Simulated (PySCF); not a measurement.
## Spectroscopy problems

- GIAO PBE0/pcSseg-1 shieldings
- GFN2-xTB geometry
- program: PySCF 2.14
- relativity neglected, gas phase, a single conformation, one averaged value for each set of equivalent atoms

Scale: $^{1}$H and $^{13}$C vs TMS (reference shieldings calculated alike). Splittings of carbon signals by F and P are missing where no couplings were computed. Where no couplings were computed, multiplicities follow the n + 1 count of equivalent neighbours, and m marks all less simple cases (inequivalent or close neighbours, rings, F or P nearby). Acid and N–H amide carbonyl carbons lie up to 10 ppm further downfield in solution (hydrogen bonding). Shifts are as computed. Against solution values, carbons near 30 ppm lie about +3 ppm off and those near 130 ppm about +5 ppm (rms about the fit 2.1 ppm; single classes can miss by 10 ppm). Of 1328 compounds with measured shifts, 309 miss one by over three times the rms of a fit or turn the order of signals round; such compounds aren't used in these exercises. Signals without a measured value on file couldn't be tested in this way; 1H shifts scatter by 0.2 ppm about their fit, and single ones miss by 0.5 ppm. OH and NH positions are gas-phase values without hydrogen bonding to other molecules.

(1) CH6N2Si2. $^{1}$H NMR (400 MHz, computed): δ 5.03 (s, 2H), 4.75 (s, 3H), -0.26 (br s, 1H). $^{13}$C{$^{1}$H} NMR (computed): δ 124.9 (C). Identify the compound.

(2) C6H4F3P. $^{1}$H NMR (500 MHz, computed): δ 9.47 (m, 2H), 8.55 (m, 2H). $^{13}$C{$^{1}$H} NMR (computed): δ 166.1, 136.7, 136.1, 134.4. What is it?

(3) C6H8O3. $^{1}$H NMR (600 MHz, computed): δ 6.16 (m, 1H), 6.11 (br s, 1H), 6.00 (m, 1H), 5.81 (m, 1H), 5.55 (m, 1H), 5.17 (m, 1H), 4.78 (m, 1H), 3.84 (m, 1H). $^{13}$C{$^{1}$H} NMR (computed): δ 175.1, 141.9, 124.9, 83.3, 70.0, 43.9. What is it?

Results:

(1) `InChI=1S/CH6N2Si2/c2-1-5-3-4/h3H,5H2,4H3`. The formula gives 2 degrees of unsaturation (no ring in the answer). Carbon types of the structure: 1 × C, leaving 6 H on heteroatoms. δC 124.9: nitrile carbon; C≡N carbons fall here, among the sp2 signals but without a proton. δH 5.03: hydrogen on a silicon bonded to C, N. δH 4.75: hydrogen on a silicon bonded to N. δH -0.26: hydrogen on a nitrogen bonded to 2 Si; exchangeable, gas-phase position.

The data come from this structure; uniqueness wasn't tested.

(2) SMILES FC(F)(F)c1ccpcc1. 4 carbon signals for 6 carbons: some carbons are equivalent by symmetry or fast rotation. Carbon types of the structure: 2 × C, 4 × CH, which accounts for all hydrogens. δC 136.7: substituted aromatic carbon. δC 136.1: aromatic CH; the aromatic region. δC 134.4: CF3 carbon; 3 electronegative neighbours deshield it. δH 8.55: hydrogen on an aromatic CH; aromatic region.

This is the structure that produced the data.

(3) `InChI=1S/C6H8O3/c1-2-5-4(3-9-5)6(7)8/h2,4-5H,1,3H2,(H,7,8)/t4-,5-/m0/s1`. The formula gives 3 degrees of unsaturation (1 ring in the answer). 6 carbon signals for 6 carbons: no two carbons are equivalent. Carbon types of the structure: 1 × C, 3 × CH, 2 × CH2, leaving 1 H on heteroatoms. δC 175.1: carboxylic acid carbon; it is a carbonyl in resonance with an O or N lone pair, the region of acids, esters and amides. δC 141.9: alkene CH; the olefinic region. δC 83.3: allylic sp3 CH bonded to O; pulled downfield by the heteroatom. δC 70.0: sp3 CH2 bonded to O; pulled downfield by the heteroatom.

The data come from this structure; uniqueness wasn't tested.

Cost: 3 timed runs behind this (PBE0/pcSseg-1 NMR shielding; inputs of 11 to 17 atoms) took 24 to 93 s of wall time each, on one thread of various Arm Neoverse and Intel Xeon processors. The hosts were shared, so the times are rough.
